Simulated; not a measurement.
Correlation energies of CH$_{6}$AlNO (`[CH3][Al]([NH2])[OH]`) by basis set

```xyz
10

C    -0.395   -1.087   -1.184
Al    0.279    0.261    0.038
N    -0.495    0.575    1.600
O     1.648    1.155   -0.431
H     0.391   -1.798   -1.453
H    -0.740   -0.632   -2.116
H    -1.228   -1.653   -0.761
H    -1.306    0.079    1.933
H    -0.207    1.258    2.281
H     2.053    1.843    0.092
```

The species carries charge 0 and has multiplicity 1. The geometry is a stationary point of PBE0-D4/def2-TZVP. It is one conformer, not always the lowest. Frozen core, restricted reference. CBS rows extrapolate triple and quadruple zeta; past MP2 they add the triple-zeta difference.

```tsv
basis	HF (Eh)	MP2 corr.	CCSD corr.	(T)	CCSD(T) total
def2-SVP	-412.48807	-0.56950	?	-0.01396	?
def2-TZVPP	-412.78756	-0.71813	-0.74623	?	?
def2-QZVPP	-412.80383	-0.77133	–	–	–
CBS(def2)	-412.80608	?	?	as TZ	?
```

Task: Fill in the withheld values. (An estimate is asked.)

Result: Computed: def2-SVP CCSD corr.: -0.60621; def2-SVP CCSD(T) total: -413.10824; def2-TZVPP (T): -0.02669; def2-TZVPP CCSD(T) total: -413.56048; CBS(def2) MP2 corr.: -0.81074; CBS(def2) CCSD corr.: -0.83884; CBS(def2) CCSD(T) total: -413.67161.

Wall times of runs on this molecule (10 atoms): PBE0-D4/def2-SVP single point, 1.1 s; PBE0-D4/def2-TZVPP single point, 2.8 s; PBE0-D4/def2-QZVPP single point, 8 s; MP2/def2-QZVPP single point, 17 s; CCSD(T)/def2-TZVPP single point, 60 s; PBE0-D4/def2-TZVP vibrational analysis, 2.2 min. They ran on 2 threads (processor not recorded). The program was a development build.
